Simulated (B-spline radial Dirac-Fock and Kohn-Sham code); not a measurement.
Electron momentum distribution of Md⁶⁶⁺: Compton profiles

System: the Md⁶⁶⁺ ion, configuration [Ar] 3d10 4s2 4p5.

Calculated with a radial B-spline solver, using the impulse approximation on Dirac-Fock orbitals of the configuration average with a finite nucleus. pz is in atomic units of momentum; subshell profiles are per electron, for a selection of subshells; open shells are spread over both j values by their weights.

| pz | J total | J 1s1/2 | J 3p3/2 | J 4p3/2 |
| --- | --- | --- | --- | --- |
| 4.2 | 0.9435 | 0.00633 | 0.0321 | 0.0504 |
| 6.1 | 0.8128 | 0.00631 | 0.0308 | 0.0364 |
| 8.9 | 0.6374 | 0.00625 | 0.0264 | 0.0153 |
| 13 | 0.4798 | 0.00614 | 0.0167 | 0.00639 |
| 19 | 0.3104 | 0.00590 | 0.00556 | 0.00472 |
| 27 | 0.1623 | 0.00549 | 0.00167 | 0.000944 |
| 40 | 0.06808 | 0.00467 | 0.00141 | 0.000479 |
| 58 | 0.02635 | 0.00349 | 0.000593 | 0.000232 |
| 84 | 0.009801 | 0.00214 | 0.000120 | 4.75e-05 |
| 120 | 0.003702 | 0.00106 | 1.73e-05 | 6.72e-06 |

Task: What is the peak value J(0), and which subshell contributes most to it?

Result: J(0) = 1.086. The 4p3/2 subshell gives the largest part, 18 %.

Mean momentum ⟨p⟩ by subshell (a.u.): 1s1/2 135, 2s1/2 47.9, 2p1/2 61.6, 2p3/2 46.3, 3s1/2 23.8, 3p1/2 28.1, 3p3/2 23.7, 3d3/2 28.2, 3d5/2 27.0, 4s1/2 14.6, 4p1/2 16.3, 4p3/2 14.7.
